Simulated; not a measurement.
The program was given this input:
Input:
```yaml
crystal:
  periodic: [false, false, false]
  atoms:
    - {symbol: S, position_ang: [-0.80470039, -0.05668224, 0.59961715]}
    - {symbol: S, position_ang: [0.80470039, 0.05668224, -0.59961715]}
    - {symbol: H, position_ang: [-3.00429230, -0.12075516, -1.78494936]}
    - {symbol: H, position_ang: [1.72119702, 0.08337929, 0.39395223]}
basis:
  gaussian:
    orbitals: STO-3G
total_charge: 1
correlation: {method: sc_nevpt2, electrons: all, active_space: {window: {electrons: 3, orbitals: 5}}}
magnetization: {spin_polarized: false, initial_magnetization: 1}
```

Task: What total energy does SC-NEVPT2/STO-3G, CASSCF(3,5) run with an electronic-structure code give?

Result: -787.206893 Ha

Task: What is the computed number of basis functions (SC-NEVPT2/STO-3G, CASSCF(3,5))?

Result: 20
